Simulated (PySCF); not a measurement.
A GIAO shielding run with PySCF 2.14.0 with density-fitted response routines (density fitting, non-relativistic, gas phase) on SMILES NC(=S)c1cccnc1, C₆H₆N₂S:

```
$ OMP_NUM_THREADS=2 python probes_run.py task.json out

{"job": {"kind": "nmr", "xc": "B97-2", "basis": "pcSseg-2", "pop": false}, "charge": 0, "multiplicity": 1}
N     -2.518425     0.514474     0.481715
C     -1.732253     0.012337    -0.482291
S     -2.339933    -0.527891    -1.914701
C     -0.284751     0.007915    -0.177868
C      0.561359    -0.933231    -0.756432
C      1.905353    -0.904221    -0.444678
C      2.366654     0.073614     0.427250
N      1.581566     0.995852     0.970587
C      0.290627     0.954698     0.670216
H     -2.171347     0.681457     1.410403
H     -3.511734     0.527905     0.323730
H      0.142657    -1.663810    -1.438287
H      2.592089    -1.626508    -0.868370
H      3.417893     0.119803     0.696959
H     -0.316035     1.748384     1.099404
```

Hardware: 2 threads of an AMD EPYC, shared host. The job also computes ring-centre shieldings.

(1) How large is the calculation?

(2) How long does it take, and how much memory does it need?

(3) And these other runs on the same molecule and hardware: GIAO shielding at KT3/pcSseg-2; GIAO shielding at PBE0/pcSseg-2; GIAO shielding at wB97X-D/pcSseg-2?

## Answers

(1) 72 electrons, 415 basis functions and 1124 auxiliary functions.

(2) 2.5 min of wall time, with 14 SCF cycles and 5 response iterations; peak memory 2.6 GiB. Times on a shared host scatter by some tens of per cent.

(3) KT3/pcSseg-2: 415 functions, 2.8 min; PBE0/pcSseg-2: 415 functions, 3.3 min; wB97X-D/pcSseg-2: 415 functions, 3.3 min.
